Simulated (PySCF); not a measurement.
C3H12OSi2. Atoms are numbered in the order given.

```xyz
18

C     -3.4393    -0.4740    -0.4622
C     -2.0419     0.1471    -0.3398
Si    -0.8787    -0.7821     0.8279
C      0.7914     0.0934     0.9765
Si     1.6674     0.4403    -0.6490
O      3.2750     0.8575    -0.4437
H     -3.9519    -0.5089     0.5133
H     -3.3890    -1.5081    -0.8409
H     -4.0823     0.0972    -1.1515
H     -1.5593     0.2016    -1.3323
H     -2.1137     1.1921     0.0121
H     -1.5149    -0.8944     2.1775
H     -0.6619    -2.1688     0.3124
H      0.6412     1.0431     1.5209
H      1.4531    -0.5329     1.6014
H      0.9252     1.5223    -1.3685
H      1.6922    -0.7843    -1.4911
H      3.4582     1.6684     0.0445
```
Charge 0, spin multiplicity 1.

The structure is a stationary point at B3LYP-D3(BJ)/def2-SVP. The structure was generated by enumeration, and PubChem lists no compound with its InChIKey, so it may never have been made. The values are those of a single conformer.

The numbers are results of PBE0/def2-TZVP (PySCF), not measurements.

ESP charges are fitted to the potential on shells at 1.4 to 2.0 van der Waals radii. Atomic charges (e):

```json
[
 {"atom": "C1", "Mulliken": "-0.37", "ESP fit": "-0.48", "Löwdin": "-0.34", "IAO": "-0.42", "meta-Löwdin": "-0.33"},
 {"atom": "C2", "Mulliken": "-0.32", "ESP fit": "0.07", "Löwdin": "-0.42", "IAO": "-0.54", "meta-Löwdin": "-0.44"},
 {"atom": "Si3", "Mulliken": "0.20", "ESP fit": "0.39", "Löwdin": "0.27", "IAO": "0.78", "meta-Löwdin": "0.63"},
 {"atom": "C4", "Mulliken": "-0.45", "ESP fit": "-0.73", "Löwdin": "-0.52", "IAO": "-0.88", "meta-Löwdin": "-0.72"},
 {"atom": "Si5", "Mulliken": "0.38", "ESP fit": "?", "Löwdin": "0.14", "IAO": "1.02", "meta-Löwdin": "0.87"},
 {"atom": "O6", "Mulliken": "-0.54", "ESP fit": "-0.69", "Löwdin": "-0.15", "IAO": "-0.80", "meta-Löwdin": "-0.75"},
 {"atom": "H7", "Mulliken": "0.13", "ESP fit": "?", "Löwdin": "0.12", "IAO": "0.14", "meta-Löwdin": "0.11"},
 {"atom": "H8", "Mulliken": "0.13", "ESP fit": "?", "Löwdin": "0.12", "IAO": "0.14", "meta-Löwdin": "0.11"},
 {"atom": "H9", "Mulliken": "0.13", "ESP fit": "?", "Löwdin": "0.12", "IAO": "0.14", "meta-Löwdin": "0.11"},
 {"atom": "H10", "Mulliken": "0.13", "ESP fit": "?", "Löwdin": "0.14", "IAO": "0.15", "meta-Löwdin": "0.12"},
 {"atom": "H11", "Mulliken": "0.12", "ESP fit": "?", "Löwdin": "0.14", "IAO": "0.14", "meta-Löwdin": "0.12"},
 {"atom": "H12", "Mulliken": "-0.03", "ESP fit": "-0.12", "Löwdin": "-0.03", "IAO": "-0.13", "meta-Löwdin": "-0.11"},
 {"atom": "H13", "Mulliken": "-0.03", "ESP fit": "-0.11", "Löwdin": "-0.03", "IAO": "-0.14", "meta-Löwdin": "-0.11"},
 {"atom": "H14", "Mulliken": "0.13", "ESP fit": "?", "Löwdin": "0.15", "IAO": "0.16", "meta-Löwdin": "0.13"},
 {"atom": "H15", "Mulliken": "0.15", "ESP fit": "?", "Löwdin": "0.16", "IAO": "0.17", "meta-Löwdin": "0.14"},
 {"atom": "H16", "Mulliken": "-0.05", "ESP fit": "?", "Löwdin": "-0.04", "IAO": "-0.17", "meta-Löwdin": "-0.13"},
 {"atom": "H17", "Mulliken": "-0.03", "ESP fit": "?", "Löwdin": "-0.03", "IAO": "-0.14", "meta-Löwdin": "-0.11"},
 {"atom": "H18", "Mulliken": "0.32", "ESP fit": "?", "Löwdin": "0.18", "IAO": "0.37", "meta-Löwdin": "0.35"}
]
```

Q: Complete the blanks. (An estimate is asked for; the answer gives what the named calculation found.)

A: 
- Si5, ESP fit: 0.68
- H7, ESP fit: 0.12
- H8, ESP fit: 0.12
- H9, ESP fit: 0.12
- H10, ESP fit: 0.02
- H11, ESP fit: 0.03
- H14, ESP fit: 0.18
- H15, ESP fit: 0.22
- H16, ESP fit: -0.17
- H17, ESP fit: -0.09
- H18, ESP fit: 0.43

Computed Mayer and Wiberg (Löwdin basis) orders of the bonds:
```
bond     Mayer  Wiberg
-------  -----  ------
C1–C2     1.00    1.32
C2–Si3    1.00    1.13
Si3–C4    0.98    1.16
C4–Si5    0.98    1.19
Si5–O6    1.15    1.66
C1–H7     0.97    0.91
C1–H8     0.97    0.91
C1–H9     0.97    0.91
C2–H10    0.94    0.84
C2–H11    0.94    0.85
Si3–H12   0.95    0.91
Si3–H13   0.96    0.91
C4–H14    0.92    0.84
C4–H15    0.92    0.83
Si5–H16   0.94    0.92
Si5–H17   0.95    0.92
O6–H18    0.88    1.03
```
